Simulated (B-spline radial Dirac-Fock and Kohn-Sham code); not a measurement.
## Scattering functions of Fm³¹⁺

System: the Fm³¹⁺ ion, configuration [Xe] 4f14 5d1.

Calculated with a radial atomic solver, using relativistic Hartree-Fock (Dirac-Fock) wave functions, averaged over the configuration. f₀ is the Fourier transform of the spherical electron density, S the Waller-Hartree incoherent function, and s = sin θ/λ. The electron scattering factor follows from the Mott-Bethe formula f_e = 0.023934 Å⁻¹·(Z − f₀)/s².

```
s (Å⁻¹)      f₀       S  f_e (Å)
      0  69.000   0.000        –
   0.05  68.869   0.111  298.033
    0.1  68.480   0.440   75.440
   0.15  67.840   0.972   34.209
    0.2  66.964   1.684   19.767
   0.25  65.870   2.549   13.070
    0.3  64.580   3.536    9.419
   0.35  63.118   4.614    7.206
    0.4  61.512   5.756    5.757
   0.45  59.790   6.937    4.752
    0.5  57.980   8.141    4.023
    0.6  54.203  10.560    3.045
    0.7  50.373  12.950    2.424
    0.8  46.644  15.281    1.995
    0.9  43.121  17.531    1.681
      1  39.861  19.674    1.439
    1.1  36.886  21.684    1.248
    1.2  34.192  23.548    1.094
    1.4  29.563  26.867    0.860
    1.6  25.777  29.775    0.694
    1.8  22.675  32.432    0.571
      2  20.155  34.918    0.478
    2.5  15.897  40.561    0.322
      3  13.487  45.365    0.230
    3.5  11.764  49.169    0.172
      4  10.204  52.066    0.134
      5   7.536  56.132    0.089
      6   5.872  58.955    0.063
```

f₀ starts at the number of electrons, 69, and has fallen to half at s ≈ 1.19 Å⁻¹. The sum of ⟨r²⟩ over the electrons is 7.108 bohr². For an ion f_e diverges as s goes to zero, because of the net charge.
